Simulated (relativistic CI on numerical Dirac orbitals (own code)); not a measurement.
Radial Dirac CI calculation of Pt12+.

Command:

```sh
python run_levels.py task.json out
```

Input:

```
atom Pt  Z=78  charge=12  electrons=66
nucleus A=195  rms_radius_fm=5.4270
hamiltonian dirac-coulomb  breit=on  qed=on  c_scale=1
orbitals kli  potential=per-configuration
slater_scale 1
correlation none
mixing on
grid step=0.0125 r_max=15.5
scf mixing=0.4 start=thomas-fermi max_iterations=150 tolerance=2e-08 node_fill=0.5
configurations
  [Kr] 4d10 4f14 5s2 5p4
  [Xe] 4f12
end
```

Output:

```
SCF 1: [Kr] 4d10 4f14 5s2 5p4
 iter      energy (Ha)   residual   last orbital (Ha)
    1    -18321.030582   2.99e+00     -8.24393
    2    -18391.021857   3.97e-01     -9.70432
    3    -18391.793796   1.41e-01     -9.59053
    4    -18391.727465   5.31e-02     -9.54953
    5    -18391.825442   1.76e-02     -9.55693
    6    -18391.814494   2.33e-03     -9.54006
    7    -18391.810152   4.70e-04     -9.53840
    8    -18391.810419   1.08e-04     -9.53883
    9    -18391.810527   1.96e-05     -9.53891
   10    -18391.810543   2.32e-07     -9.53894
   11    -18391.810543   6.27e-08     -9.53894
   12    -18391.810543   5.70e-10     -9.53894
SCF 2: [Xe] 4f12
 iter      energy (Ha)   residual   last orbital (Ha)
    1    -18317.270213   3.11e+00     -8.24393
    2    -18388.664748   3.04e-01     -9.78654
    3    -18389.028329   1.24e-01     -9.78705
    4    -18389.030216   3.43e-02     -9.82420
    5    -18389.092052   1.46e-02     -9.83156
    6    -18389.081166   1.19e-03     -9.81714
    7    -18389.077704   1.13e-03     -9.81593
    8    -18389.079164   5.96e-05     -9.81674
    9    -18389.079221   3.49e-06     -9.81680
   10    -18389.079216   4.01e-07     -9.81681
   11    -18389.079216   2.22e-09     -9.81681
orbital energies (Ha): 4p3/2 -26.4699  4d3/2 -19.9011  4d5/2 -19.2898  5s -11.6007  4f5/2 -10.9033  4f7/2 -10.7763  5p1/2 -10.2176  5p3/2 -9.5389
configuration averages (Ha): Dirac-Coulomb, Breit, QED
  4f14 5p4                    -18391.810543   20.604243   14.140257
  4f12 5p6                    -18389.079216   20.635170   14.145546
levels: no., configuration, term, J, E (cm-1), weight
   1 4f14 5p4               3P   2                0.0  0.73
   2 4f14 5p4               1S   0            31262.5  0.57
   3 4f14 5p4               3P   1           143807.8  1.00
   4 4f14 5p4               1D   2           161621.3  0.73
   5 4f14 5p4               3P   0           320226.1  0.57
   6 4f12 5p6               3H   6           670067.8  0.98
   7 4f12 5p6               3F   4           680206.9  0.59
   8 4f12 5p6               3H   5           696222.8  1.00
   9 4f12 5p6               3F   2           704728.4  0.55
  10 4f12 5p6               3H   4           705502.3  0.42
  11 4f12 5p6               3F   3           708937.9  1.00
  12 4f12 5p6               3H   4           730090.4  0.52
  13 4f12 5p6               3P   2           735508.6  0.49
  14 4f12 5p6               1I   6           745977.7  0.98
lowest total energy -18357.549793 Ha
end: converged
```

Against the reference input this run has: node fill of the KLI weights 0.5, start potential thomas-fermi. The reference run ends at -18357.594717 Ha with Breit and QED terms.

Levels that differ in their count of f electrons can be misplaced by tens of thousands of cm⁻¹.

Run time about 0.27 s of CPU on one thread of Neoverse-N1 (shared host).
